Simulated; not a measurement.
Consider the ligand exchange at the Si–C bond: `C=C[SiH2][SnH3]` + NH₃ → `N[SiH2][SnH3]` + `C=C`.

Isolated molecules relaxed with PBE0-D4/def2-TZVP; ΔE leaves out vibrations. CBS: MP2 limit from def2 TZ/QZ plus the TZ coupled-cluster correction, frozen cores. This one scheme is used for every species. Functionals use def2-TZVPP. Elements past krypton have def2 core potentials. For Sn outer-core shells are correlated without core-valence functions, which leaves a few kJ/mol of doubt a bond. Each species was taken in one conformer, which may not be the lowest.

`C=C[SiH2][SnH3]`:

Cartesian coordinates in Å:
```
C -1.312 -0.520 1.955
C -0.593 0.373 1.280
Si 0.934 -0.062 0.312
Sn 0.524 0.261 -2.201
H -1.028 -1.568 1.998
H -2.214 -0.246 2.495
H -0.932 1.408 1.274
H 1.290 -1.482 0.581
H 2.076 0.806 0.712
H -0.027 1.848 -2.524
H -0.665 -0.827 -2.768
H 1.948 0.009 -3.113
```

NH₃:

Z-matrix (Å, degrees):
```
N
H 1 1.013
H 1 1.013 2 107.1
H 1 1.013 2 107.1 3 -114.5
```

`N[SiH2][SnH3]`:

```xyz
10

N     0.868    0.749    1.477
Si    0.284   -0.664    0.681
Sn   -0.894    0.066   -1.475
H     1.408    1.426    0.963
H     1.189    0.685    2.430
H    -0.675   -1.331    1.600
H     1.319   -1.686    0.330
H     0.087    1.168   -2.345
H    -2.379    0.848   -1.157
H    -1.207   -1.262   -2.504
```

`C=C`:

```xyz
6

C    -0.395   -0.349   -0.400
C     0.395    0.349    0.400
H    -0.005   -1.127   -1.047
H    -1.464   -0.172   -0.441
H     0.005    1.127    1.047
H     1.464    0.172    0.441
```

```json
{"level": "PBE-D4", "ΔE (kJ/mol)": "-28.3"}
{"level": "PBE0-D4", "ΔE (kJ/mol)": "-31.5"}
```

Task: What does CCSD(T)/CBS give? (Estimate.)

Result: Computed: -34.9 kJ/mol. The listed levels differ from it by 6.6, 3.4 kJ/mol.

Largest T1 diagnostic among the species: 0.013.

The D4 term adds +4.1 kJ/mol with B3LYP and +2.5 kJ/mol with PBE0; it sums over pairs of atoms, weighted by their polarisabilities, and B3LYP, whose exchange is more repulsive, gets the larger term. In def2-TZVPP, CCSD(T) changes the Hartree–Fock value by +14.8 kJ/mol (the triples alone add +2.9 kJ/mol) and MP2 changes it by +15.4 kJ/mol. From PBE to PBE0 (25 % exact exchange), in def2-TZVPP and without D4, ΔE moves by −3.1 kJ/mol.

B3LYP here is the variant with VWN-RPA as its local correlation; programs differ in this.

CCSD(T)/CBS has its own doubt, a few kJ/mol and more with outer-core shells, so smaller differences from it don't rank the levels.

Wall-clock times of runs on species here (4 to 12 atoms): PBE0-D4/def2-TZVPP single point (4 runs), 0.46 to 4.3 s each on 2 to 4 threads; PBE-D4/def2-TZVPP single point (4 runs), 0.65 to 4 s each on 2 to 4 threads; PBE0-D4/def2-TZVP vibrational analysis (3 runs), 7.5 s to 3.2 min each on 2 threads; PBE0-D4/def2-TZVP relaxation (4 runs), 2.4 to 74 s each on 2 to 4 threads; CCSD(T)/def2-TZVPP single point (4 runs), 1.6 s to 3.2 min each on 2 to 4 threads. They ran on various AMD EPYC, Arm Neoverse and Intel Xeon processors. The hosts were shared, and the program was a development build.
